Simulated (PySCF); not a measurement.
These compounds are isomers of formula C6H3F3O.

A. SMILES FC(F)=C(F)c1ccco1
B. SMILES O=C1CC=C1C(F)=C(F)F
C. SMILES CC(=O)C#CC(F)=C(F)F
D. SMILES C=C(C#CC(F)(F)F)C=O

Spectrum 1. ¹H NMR (400 MHz, computed): δ 2.47 (s, 3H). ¹³C{¹H} NMR (computed): δ 184.6 (C), 176.5 (C), 123.6 (C), 112.9 (C), 81.2 (C), 35.4 (CH3).

Spectrum 2. ¹H NMR (400 MHz, computed): δ 9.70 (s, 1H), 7.48 (br s, 1H), 6.78 (br s, 1H). ¹³C{¹H} NMR (computed): δ 190.7 (CH), 150.2 (CH2), 130.8 (C), 124.3 (C), 92.4 (C), 88.2 (C).

Spectrum 3. ¹H NMR (400 MHz, computed): δ 7.62 (m, 1H), 6.94 (m, 1H), 6.84 (m, 1H). ¹³C{¹H} NMR (computed): δ 167.5 (C), 149.0 (C), 148.4 (CH), 134.0 (C), 118.7 (CH), 116.5 (CH).

Spectrum 4. ¹H NMR (400 MHz, computed): δ 8.35 (m, 1H), 3.40 (m, 2H). ¹³C{¹H} NMR (computed): δ 184.1 (C), 169.9 (C), 159.5 (CH), 147.4 (C), 131.1 (C), 52.3 (CH2).

Level of theory: geometry from GFN2-xTB, shieldings: GIAO PBE0/pcSseg-1, in PySCF 2.14 (in vacuum, one conformer, rapidly exchanging positions averaged, relativity neglected).

References, each an isolated molecule treated in the same way: ¹H (31.72 ppm), ¹³C (186.93 ppm) against TMS. Splittings of carbon signals by F and P are missing where no couplings were computed. Where no couplings were computed, multiplicities follow the n + 1 count of equivalent neighbours, and m marks all less simple cases (inequivalent or close neighbours, rings, F or P nearby). Shifts are as computed. Against solution values, carbons near 30 ppm lie about +3 ppm off and those near 130 ppm about +5 ppm. Of 1211 compounds with measured shifts, 218 miss one by over three times the rms of a fit or turn the order of signals round; such compounds aren't used in these exercises.

Which spectrum belongs to which compound?

Results:

1–C, 2–D, 3–A, 4–B.

- Spectrum 1 (C): 6 ¹³C signals; δC 123.6 is a fully substituted alkene carbon; δC 81.2 is an alkyne carbon.
- Spectrum 2 (D): 6 ¹³C signals; δC 190.7 is an aldehyde carbonyl carbon; δC 150.2 is a β carbon of a C=C–C=O unit.
- Spectrum 3 (A): 6 ¹³C signals; δC 134.0 is a fully substituted alkene carbon; δH 7.62 is the hydrogen on an aromatic CH next to the ring oxygen.
- Spectrum 4 (B): 6 ¹³C signals; δC 184.1 is a ketone carbonyl carbon; δC 159.5 is a β carbon of a C=C–C=O unit.

Time and hardware: 4 timed runs behind this (PBE0/pcSseg-1 NMR shielding; inputs of 13 atoms) took 25 to 38 s of wall time each, on one thread of Arm Neoverse V1 (where recorded). Some hosts were shared with other jobs.
